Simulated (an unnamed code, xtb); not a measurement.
One start relaxed at several levels (xtb for GFN2-xTB, else the unnamed code in def2-TZVP; the unnamed code runs restricted): C3H6F2 (intended: SMILES C[C@@H](F)CF), flat 2D drawing taken as the geometry.

```xyz
11

C      0.1967     0.7118    -0.7644
C     -0.7263     0.1319     0.2003
F     -1.7582     1.0665    -0.2252
C      0.3054    -0.8028     0.6258
F      1.3372    -1.7374     1.0513
H      1.0640     0.0579    -0.5319
H     -0.5903     1.4248    -1.0890
H      0.9013     1.1544    -1.5006
H     -1.4312    -0.3109     0.9368
H      1.1003    -0.4506    -0.0651
H     -0.3990    -1.2454     1.3620
```
Charge 0, spin multiplicity 1.

Bonds are judged by distance (1.2 times the sum of covalent radii, 1.32 for bridging hydrogen, 1.5 where pieces are held stiffly; atoms across a flat four-ring of two O, N, S or halogen bridges, and doubly bridged s-block atoms, are not joined).

| level | first stationary point | lowering from it (kcal/mol) | final structure | point group | C–C bonds (Å) | C–F bonds (Å) | C–H bonds (Å) | lowest mode (cm⁻¹) | rough cost (core-s, shared machine) |
|---|---|---|---|---|---|---|---|---|---|
| GFN2-xTB | minimum | 0.0 | same bonds, stereoisomer C[C@H](F)CF | C1 | 1.519 to 1.529 | 1.369 to 1.382 | 1.086 to 1.099 | 87 | - |
| PBE0-D3(BJ) | very flat minimum (lowest mode 14 cm⁻¹; its symmetry is not resolved) | 0.0 | [?] | [?] | [?] | [?] | [?] | 14 | 700 |

### Question
Estimate the withheld PBE0-D3(BJ) entries.

### Answer

- PBE0-D3(BJ), final structure: complex of C2H3F + CHF + H2 (closest contact H···H 2.6 Å)
- PBE0-D3(BJ), point group: Cs
- PBE0-D3(BJ), C–C bonds (Å): 1.317
- PBE0-D3(BJ), C–F bonds (Å): 1.297 to 1.341
- PBE0-D3(BJ), C–H bonds (Å): 1.081 to 1.124

GFN2-xTB: Another start of this set ends 1.77 kcal/mol lower at this level (same bonds; that end against this one: another conformation, F–C–C–F torsions 169° against 80°; C1).
GFN2-xTB: The run left the plane of its flat start without a push: numerical noise or an electronic solution of lower symmetry broke it.
PBE0-D3(BJ): Another start of this set ends 134.8 kcal/mol lower at this level (the intended bonds, as the mirror image C[C@H](F)CF; C1).
PBE0-D3(BJ): The multiplicity was held at 1; other spin states were not compared, and one may lie lower.
PBE0-D3(BJ): Distances between the pieces and their soft modes are only loosely converged.
